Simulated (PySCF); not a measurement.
Isomers of C6H8F3P, mass 168.032 u with the commonest isotopes. Level of theory: PBE0-D3(BJ)/def2-SVP geometry optimisation, gas phase in PySCF 2.14.0. One conformer each, none proved a minimum here; rigid rotors.

Task: Order these by rotational constant B, largest first.
A. `[CH3:1][C:2]1=[C:3]([C:4]([F:5])([F:6])[F:7])[PH:8][CH2:9][CH2:10]1` with C2–C3–P8–C9 -18°, C3–P8–C9–C10 26°, P8–C9–C10–C2 -29°, C1–C2–C10–C9 -166°
B. `[CH3:1][C:2]#[C:3][P:4]([CH3:5])[CH2:6][C:7]([F:8])([F:9])[F:10]` with C3–P4–C6–C7 -178°
C. `[CH3:1][C:2]1=[CH:3][CH2:4][CH2:5][P:6]1[C:7]([F:8])([F:9])[F:10]` with C2–C3–C4–C5 -13°, C3–C4–C5–P6 17°, C4–C5–P6–C7 84°, C1–C2–P6–C5 -173°
D. `C(P1CC=C(C1)C)(F)(F)F`
E. `[CH3:1][CH:2]([CH3:3])[C:4]1=[CH:5][P:6]1[C:7]([F:8])([F:9])[F:10]` with C1–C2–C4–C5 0°
F. `[CH2:1]=[P@@:2]1([C:3]([F:4])=[C:5]([F:6])[F:7])[CH2:8][C@H:9]1[CH3:10]` with C1–P2–C3–F4 98°
G. `[CH3:1][C:2]1=[CH:3][P:4]1[CH2:5][CH2:6][C:7]([F:8])([F:9])[F:10]` with C3–P4–C5–C6 66°, P4–C5–C6–C7 179°

Result: C (1062 MHz), A (986.9 MHz), D (830.3 MHz), F (742.1 MHz), E (651.7 MHz), B (512.0 MHz), G (476.9 MHz).

Task: Order these by dipole moment, largest first.
A. `[CH3:1][CH:2]([CH3:3])[C:4]1=[CH:5][P:6]1[C:7]([F:8])([F:9])[F:10]` with C1–C2–C4–C5 0°
B. `[CH3:1][C:2]1=[CH:3][P:4]1[CH2:5][CH2:6][C:7]([F:8])([F:9])[F:10]` with C3–P4–C5–C6 66°, P4–C5–C6–C7 179°
C. `[CH3:1][C:2]1=[C:3]([C:4]([F:5])([F:6])[F:7])[PH:8][CH2:9][CH2:10]1` with C2–C3–P8–C9 -18°, C3–P8–C9–C10 26°, P8–C9–C10–C2 -29°, C1–C2–C10–C9 -166°
D. `[CH3:1][C:2]1=[CH:3][CH2:4][CH2:5][P:6]1[C:7]([F:8])([F:9])[F:10]` with C2–C3–C4–C5 -13°, C3–C4–C5–P6 17°, C4–C5–P6–C7 84°, C1–C2–P6–C5 -173°
E. `[CH2:1]=[P@@:2]1([C:3]([F:4])=[C:5]([F:6])[F:7])[CH2:8][C@H:9]1[CH3:10]` with C1–P2–C3–F4 98°

Result: C (3.52 D), A (3.10 D), B (2.82 D), D (2.55 D), E (2.19 D).

Task: Order these by rotational constant C, largest first.
A. `[CH3:1][C:2]1=[CH:3][CH2:4][CH2:5][P:6]1[C:7]([F:8])([F:9])[F:10]` with C2–C3–C4–C5 -13°, C3–C4–C5–P6 17°, C4–C5–P6–C7 84°, C1–C2–P6–C5 -173°
B. `[CH2:1]=[P@@:2]1([C:3]([F:4])=[C:5]([F:6])[F:7])[CH2:8][C@H:9]1[CH3:10]` with C1–P2–C3–F4 98°
C. `[CH3:1][CH:2]([CH3:3])[C:4]1=[CH:5][P:6]1[C:7]([F:8])([F:9])[F:10]` with C1–C2–C4–C5 0°
D. `CC1=CCP(C(F)(F)F)C1`
E. `[CH3:1][C:2]#[C:3][P:4]([CH3:5])[CH2:6][C:7]([F:8])([F:9])[F:10]` with C3–P4–C6–C7 -178°
F. `[CH3:1][C:2]1=[C:3]([C:4]([F:5])([F:6])[F:7])[PH:8][CH2:9][CH2:10]1` with C2–C3–P8–C9 -18°, C3–P8–C9–C10 26°, P8–C9–C10–C2 -29°, C1–C2–C10–C9 -166°

Result: A (848.7 MHz), D (772.1 MHz), F (704.9 MHz), B (680.5 MHz), C (650.6 MHz), E (468.8 MHz).

```csv
SMILES,point group,Ia (u·Å²),Ib (u·Å²),Ic (u·Å²),κ,μa (D),μb (D),μc (D)
C=[P@@]1(C(F)=C(F)F)C[C@H]1C,C1,287.75,681.03,742.68,-0.89,0.47,0.36,2.11
CC1=CCCP1C(F)(F)F,C1,317.01,475.75,595.47,-0.43,2.43,0.68,0.33
CC1=CCP(C(F)(F)F)C1,C1,255.31,608.70,654.55,-0.90,2.61,0.26,0.04
CC(C)C1=CP1C(F)(F)F,C1,242.85,775.53,776.76,-1.00,3.02,0.69,0.05
CC1=C(C(F)(F)F)PCC1,C1,309.38,512.10,717.00,-0.39,2.83,1.97,0.66
CC#CP(C)CC(F)(F)F,C1,228.62,987.16,1078.08,-0.95,3.10,0.50,1.41
CC1=CP1CCC(F)(F)F,C1,204.98,1059.76,1093.57,-0.99,2.57,1.02,0.57
```

Time and hardware: 7 timed runs behind this (PBE0-D3(BJ)/def2-SVP geometry optimisation; inputs of 18 atoms) took 81 s to 8.5 min of wall time each (median 2.9 min), on one thread of various Arm Neoverse and Intel Xeon processors. The hosts were shared with other jobs.
